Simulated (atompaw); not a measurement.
**Cutoff test, S, PAW (atompaw)**

- Element: sulfur (S)
- Generator: atompaw 4.2.0.5
- Type: PAW
- Functional: PBE
- Relativity: scalar-relativistic
- Frozen core: [Ne]
- Valence charge: 6
- Reference configuration: 3s1.5 3p4.5
- Partial waves: 3s (bound): rc 1.80 bohr; 3s channel at -0.95 Ry: rc 1.80 bohr; 3p (bound): rc 1.80 bohr; 3p channel at -0.15 Ry: rc 1.80 bohr; 3d channel at -0.15 Ry: rc 1.80 bohr
- Local potential: bessel scheme, radius 1.20 bohr
- Core correction: smooth core density matched at 1.25 bohr
- Augmentation charge: sinc compensation charge, radius 1.60 bohr; PAW radius 1.80 bohr; waves and projectors: custom polynom vanderbiltortho

The pseudo-atom Hamiltonian at the reference potential is diagonalised in spherical Bessel functions j_l(qr) that vanish at 20 bohr, with q² up to the cutoff. All-electron valence levels (Ry): 3s -1.2937, 3p -0.5358.

Q: How do the lowest levels (Ry) of each channel move with the cutoff, and are there ghosts?

A:

```tsv
cutoff (Ry)	s #1	p #1	p #2	d #1	f #1	Σ f·Δε (mRy)
8	-1.2903	-0.5108	0.0312	0.0703	0.1172	117.4
10	-1.2909	-0.5267	0.0307	0.0702	0.1172	45.1
12	-1.2919	-0.5331	0.0305	0.0701	0.1172	14.6
15	-1.2929	-0.5355	0.0304	0.0701	0.1172	2.3
18	-1.2935	-0.5357	0.0303	0.0700	0.1172	0.5
21	-1.2936	-0.5357	0.0303	0.0700	0.1172	0.3
25	-1.2936	-0.5357	0.0303	0.0700	0.1172	0.3
400	-1.2937	-0.5358	0.0303	0.0700	0.1172	0.0
```

Result: no extra level below or beside the all-electron valence levels (s, p, d, f tested); 10 mRy is reached at 15 Ry and 1 mRy at 18 Ry.

Cost: the atompaw run behind this needed 1.7 s of wall time on one thread (processor not recorded).
